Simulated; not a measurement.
Reactions of C8H18, SMILES `CCCCCCCC`.

Calculated with an electronic-structure code (gas phase, PBE0-D4/def2-TZVP geometries, no zero-point term in ΔE). CCSD(T)/CBS adds triple-zeta CCSD(T) − MP2 to the extrapolated MP2 energy (def2 sets, frozen cores). This one scheme is used for every species. DFT in def2-TZVPP. Each species was taken in one conformer, which may not be the lowest.

```json
{"reaction": "`CCCCCCCC` + `CC(C)(C)O` → `CCCCOC(C)(C)C` + `CCCC`", "HF/CBS(def2) (kJ/mol)": "27", "PBE0-D4 (kJ/mol)": "32", "r2SCAN-D4 (kJ/mol)": "29", "CCSD/CBS(def2) (kJ/mol)": "36", "CCSD(T)/CBS(def2) (kJ/mol)": "35"}
{"reaction": "`CCCCCCCC` + `C=O` → `CCCCC=O` + `CCCC`", "HF/CBS(def2) (kJ/mol)": "-43", "PBE0-D4 (kJ/mol)": "-42", "r2SCAN-D4 (kJ/mol)": "-46", "CCSD/CBS(def2) (kJ/mol)": "-36", "CCSD(T)/CBS(def2) (kJ/mol)": "-35"}
{"reaction": "`CCCCCCCC` + CH₃SH → `CCCCCCCS` + `CC`", "HF/CBS(def2) (kJ/mol)": "1", "PBE0-D4 (kJ/mol)": "-4", "r2SCAN-D4 (kJ/mol)": "-3", "CCSD/CBS(def2) (kJ/mol)": "-2", "CCSD(T)/CBS(def2) (kJ/mol)": "-3"}
{"reaction": "`CCCCCCCC` + `N=C(O)O` → `CN=C(O)O` + `CCCCCCC`", "HF/CBS(def2) (kJ/mol)": "24", "PBE0-D4 (kJ/mol)": "24", "r2SCAN-D4 (kJ/mol)": "24", "CCSD/CBS(def2) (kJ/mol)": "28", "CCSD(T)/CBS(def2) (kJ/mol)": "27"}
{"reaction": "`CCCCCCCC` + `BO` → `BOCCC` + `CCCCC`", "HF/CBS(def2) (kJ/mol)": "20", "PBE0-D4 (kJ/mol)": "34", "r2SCAN-D4 (kJ/mol)": "31", "CCSD/CBS(def2) (kJ/mol)": "36", "CCSD(T)/CBS(def2) (kJ/mol)": "37"}
{"reaction": "`CCCCCCCC` + CH₄ → `CCCCCC` + `CCC`", "HF/CBS(def2) (kJ/mol)": "7", "PBE0-D4 (kJ/mol)": "10", "r2SCAN-D4 (kJ/mol)": "11", "CCSD/CBS(def2) (kJ/mol)": "10", "CCSD(T)/CBS(def2) (kJ/mol)": "11"}
{"reaction": "`CCCCCCCC` + `CC#N` → `CCCCCCCC#N` + `CC`", "HF/CBS(def2) (kJ/mol)": "-7", "PBE0-D4 (kJ/mol)": "-1", "r2SCAN-D4 (kJ/mol)": "-1", "CCSD/CBS(def2) (kJ/mol)": "-2", "CCSD(T)/CBS(def2) (kJ/mol)": "-1"}
{"reaction": "`CCCCCCCC` + `[AlH2][SH]` → `CCC[S][AlH2]` + `CCCCC`", "HF/CBS(def2) (kJ/mol)": "15", "PBE0-D4 (kJ/mol)": "11", "r2SCAN-D4 (kJ/mol)": "11", "CCSD/CBS(def2) (kJ/mol)": "15", "CCSD(T)/CBS(def2) (kJ/mol)": "14"}
```

Largest T1 diagnostic: 0.015, for `C=O`.

Wall-clock times of runs on species here (4 to 27 atoms): PBE0-D4/def2-TZVPP single point (22 runs), 0.25 to 16 s each on 2 to 6 threads, plus one NVIDIA H100 GPU for 8 of the runs; CCSD(T)/def2-TZVPP single point (22 runs), 0.55 s to 17 min each on 2 to 6 threads, plus one NVIDIA H100 GPU for 9 of the runs. They ran on various AMD EPYC, Arm Neoverse and Intel Xeon processors (where recorded). Some hosts and some GPUs were shared, and the program was a development build.
